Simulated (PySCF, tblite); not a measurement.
Isomers of C7H10NOP. Calculated harmonic vibrations of the isolated species, GFN2-xTB (tblite), most abundant isotopes, no scaling. The method is semi-empirical: single wavenumbers can be off by several per cent or more. Modes of hydrogen on phosphorus can be 10 to 20 % off. One conformer each.

Electronic energies: PBE0/pcSseg-1 single points on the GFN2-xTB geometries (PySCF, gas phase).

```
                   SMILES  electronic energy, lowest = 0 (kcal/mol)
 C#C[P@](=N)(C(C)=O)C1CC1                                      90.1
        C=Cc1oc(N(C)C)cp1                                      36.1
C[C@@H]1C[P@]1(=N)c1ccco1                                      59.1
      CC[P@H](=O)c1ccncc1                                       0.3
   C=C[P@@](C)(=O)n1cccc1                                       5.9
        CCn1cpc(C(C)=O)c1                                       2.7
          C=Cc1pcoc1N(C)C                                      43.8
   CC1=CC[P@](=O)(CC#N)C1                                       6.4
      CC[P@H](=O)c1cccnc1                                       0.0
```

Task: How do GFN2-xTB zero-point energies change the relative energies?

Result: 
```csv
SMILES,ZPE (kcal/mol),of it from modes above 1550 cm⁻¹,electronic (kcal/mol),"with ZPE, lowest = 0 (kcal/mol)",lowest mode (cm⁻¹),rings
CC[P@H](=O)c1cccnc1,97.0,46.7,0.0,0.0,42,1
CC[P@H](=O)c1ccncc1,96.9,46.7,0.3,0.2,39,1
CCn1cpc(C(C)=O)c1,98.6,45.9,2.7,4.3,39,1
C=C[P@@](C)(=O)n1cccc1,96.5,48.9,5.9,5.4,43,1
CC1=CC[P@](=O)(CC#N)C1,96.4,48.5,6.4,5.8,34,1
C=Cc1oc(N(C)C)cp1,97.7,48.0,36.1,36.8,48,1
C=Cc1pcoc1N(C)C,97.8,45.7,43.8,44.5,55,1
C[C@@H]1C[P@]1(=N)c1ccco1,96.8,44.4,59.1,58.8,47,2
C#C[P@](=N)(C(C)=O)C1CC1,94.2,50.2,90.1,87.2,38,1
```

The zero-point energies span 4.4 kcal/mol, from `C#C[P@](=N)(C(C)=O)C1CC1` to `CCn1cpc(C(C)=O)c1`. The order is unchanged.

Task: And how do the electronic energies of GFN2-xTB itself compare?

Result: `CC[P@H](=O)c1cccnc1` 0.0; `CC[P@H](=O)c1ccncc1` 0.7; `CCn1cpc(C(C)=O)c1` 24.1; `C=C[P@@](C)(=O)n1cccc1` 4.3; `CC1=CC[P@](=O)(CC#N)C1` 19.0; `C=Cc1oc(N(C)C)cp1` 43.7; `C=Cc1pcoc1N(C)C` 48.7; `C[C@@H]1C[P@]1(=N)c1ccco1` 64.3; `C#C[P@](=N)(C(C)=O)C1CC1` 100.2 kcal/mol, lowest = 0. Against the energies above, taken from the same isomer `CC[P@H](=O)c1cccnc1`, the largest difference is 21.4 kcal/mol.

Task: What do entropy and thermal enthalpy add at 298.15 K and 1 bar (rigid rotor, harmonic oscillator, one conformer each)?

Result: 
| SMILES | point group | symmetry number | S (cal/(mol K)) | H − H(0) (kcal/mol) | ZPE + H − H(0) − TS (kcal/mol) |
| --- | --- | --- | --- | --- | --- |
| CC[P@H](=O)c1cccnc1 | C1 | 1 | 101.5 | 7.14 | 73.9 |
| CC[P@H](=O)c1ccncc1 | C1 | 1 | 102.0 | 7.16 | 73.7 |
| CCn1cpc(C(C)=O)c1 | C1 | 1 | 104.9 | 7.46 | 74.8 |
| C=C[P@@](C)(=O)n1cccc1 | C1 | 1 | 104.3 | 7.57 | 73.0 |
| CC1=CC[P@](=O)(CC#N)C1 | C1 | 1 | 104.1 | 7.59 | 72.9 |
| C=Cc1oc(N(C)C)cp1 | C1 | 1 | 103.8 | 7.57 | 74.3 |
| C=Cc1pcoc1N(C)C | C1 | 1 | 101.9 | 7.41 | 74.8 |
| C[C@@H]1C[P@]1(=N)c1ccco1 | C1 | 1 | 101.2 | 7.31 | 73.9 |
| C#C[P@](=N)(C(C)=O)C1CC1 | C1 | 1 | 113.1 | 8.64 | 69.1 |

Wall time of the runs with 20 atoms in the input, where recorded: PBE0/pcSseg-1 NMR shielding in PySCF (9 runs), 40 s to 2.3 min each. They ran on one thread of Arm Neoverse N1 or Arm Neoverse V2 (where recorded). The times give a sense of scale. Some hosts were shared with other jobs, which can slow a run.
